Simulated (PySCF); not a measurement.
The same groups moved round the core (butadiene amino+boryl). All species are isolated molecules in the gas phase. One relaxed conformer stands for each flexible species; it need not be the lowest. Strings in code marks are SMILES.

Quantity: electronic energy of isomers of C4H8BN relative to `B/C=C(\N)C=C`, in kJ/mol.

A: `B/C=C/C=C\N`
B: `B/C(C=C)=C\N`
C: `B/C=C\C=C/N`

Q: Order them by electronic energy of isomers of C4H8BN relative to `B/C=C(\N)C=C` (lowest first) at the level B3LYP-D3(BJ)/def2-TZVP // PBE0-D4/def2-TZVP (PySCF).

A: A (7.56 kJ/mol), B (11.48 kJ/mol), C (19.74 kJ/mol)
